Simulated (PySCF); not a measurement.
# Adding and removing an electron: KAt

r²SCAN; K def2-SVP, At def2-SVP with ECP60; scalar-relativistic core potentials (PySCF 2.14). Neutral (UKS): singlet (closed shell), Re = 3.174 Å, ωe = 167 cm⁻¹, De = 3.23 eV, HOMO -4.30 eV, LUMO -1.39 eV.

KAt⁺ (UKS): doublet (π ↑), Re = 3.737 Å, ωe = 71.3 cm⁻¹. The energies at the minima are -862.49377 hartree for KAt and -862.22979 for KAt⁺.

Problem. Work out the adiabatic ionisation energy, without and with harmonic zero-point energies (1 hartree = 27.2114 eV, 1 eV = 8065.5 cm⁻¹), and the change of the bond length.

Solution. At r²SCAN: 0.26398 hartree = 7.183 eV between the minima; the zero-point term (71.3 − 167.0)/2 cm⁻¹ = -0.006 eV makes it 7.177 eV. Re changes by +56.3 pm against the neutral. Minus the HOMO energy is 4.30 eV, -2.88 eV from the value between the minima; self-interaction puts the Kohn–Sham level too high, less so with exact exchange. The electron leaves a π orbital, and the ion is left as a loose complex of an ion and an atom.

These are scalar-relativistic numbers at best; spin–orbit coupling would shift them, the dissociation energy most. States were picked by a PBE0 search and need not be the measured ground states.
